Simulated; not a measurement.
Errors in the atomisation enthalpy at 298 K

10 molecules with oxygen; the atomisation enthalpy at 298 K in kJ/mol, computed less measured. Shapes, held fixed at every level: PBE0-D4/def2-TZVP. Flexible molecules stand in one conformer, not always the lowest. Thermal terms are harmonic and unscaled (PBE0-D4/def2-TZVP); the spin-orbit lowering of the free atoms is taken from their spectra. Programs: an electronic-structure code. Measured values: Active Thermochemical Tables, CRC Handbook of Chemistry and Physics, NIST-JANAF tables.

Levels: A = SPW92/def2-TZVPP; B = PBE-D4/def2-TZVPP; C = B3LYP-D4/def2-TZVPP; D = MP2/def2-TZVPP.

| molecule | from tabulated heats | A | B | C | D |
| --- | --- | --- | --- | --- | --- |
| B(OH)F2 (difluorohydroxyborane) | 2280 | +394 | +66 | -8 | +59 |
| SO2F2 (SMILES O=S(=O)(F)F) | 1693 | +535 | +122 | -53 | +57 |
| C2H3O (acetyl radical) | 2347 | +396 | +95 | +9 | -11 |
| CH4O (methanol) | 2039 | +301 | +29 | -4 | -30 |
| C2H3F3O (2,2,2-trifluoroethanol) | 3463 | +719 | +136 | -31 | +29 |
| C3H4O3 (ethylene carbonate) | 4279 | +849 | +192 | -16 | +21 |
| C3H8O (1-propanol) | 4399 | +633 | +73 | -8 | -60 |
| C4H6O2 (gamma-butyrolactone) | 5040 | +878 | +182 | -11 | -5 |
| C4H10O (1-butanol) | 5572 | +797 | +95 | -9 | -74 |
| C5H8O2 (methyl crotonate) | 6169 | +1019 | +199 | -2 | -32 |

(1) Which level does best on this set, which worst, and which err to one side?

Results:

(1) 
```csv
level,kind,mean error,mean absolute error,worst case
SPW92/def2-TZVPP,LDA,+652.1,652.1,C5H8O2
PBE-D4/def2-TZVPP,GGA,+118.9,118.9,C5H8O2
B3LYP-D4/def2-TZVPP,global hybrid,-13.3,15.1,SO2F2
MP2/def2-TZVPP,perturbation theory,-4.6,37.8,C4H10O
```

On this set B3LYP-D4/def2-TZVPP has the smallest mean absolute error and SPW92/def2-TZVPP the largest. SPW92/def2-TZVPP is too high in 10 of 10; PBE-D4/def2-TZVPP is too high in 10 of 10; B3LYP-D4/def2-TZVPP is too low in 9 of 10. The heats of SO2F2, C2H3F3O come from older tables and can be uncertain by 10 kJ/mol or more. Heats of the atoms come from ATcT where it has them, that of boron, 570 kJ/mol, from recent work. The tabulated value of B(OH)F2 is in doubt (older tables, estimates, or at odds with other calculations) and kept here. Over the 9 molecules whose values aren't doubted the mean absolute errors are A 680.8; B 124.8; C 15.9; D 35.4. For SPW92/def2-TZVPP the error tends to grow with the atomisation enthalpy. Correlated wave functions converge slowly with the basis. Open shells run unrestricted. The set is small.

Cost: 50 timed runs behind this (inputs of 5 to 15 atoms) needed 0.5 s to 16 min of wall time each (median 4.3 s), on 2 to 4 threads of various AMD EPYC, Arm Neoverse and Intel Xeon processors (where recorded), plus one NVIDIA H100 GPU for 5 of the runs. For example: PBE-D4/def2-TZVPP single point (10 runs), 0.75 to 4.9 s each on 2 to 4 threads, plus one NVIDIA H100 GPU for one of the runs; B3LYP-D4/def2-TZVPP single point (10 runs), 1.1 to 8 s each on 2 to 4 threads, plus one NVIDIA H100 GPU for one of the runs; PBE0-D4/def2-TZVP vibrational analysis (10 runs), 19 s to 5.1 min each on 2 to 4 threads, plus one NVIDIA H100 GPU for one of the runs. This isn't a like-for-like benchmark. Some hosts and some GPUs were shared, so the times are rough. The program was a development build.
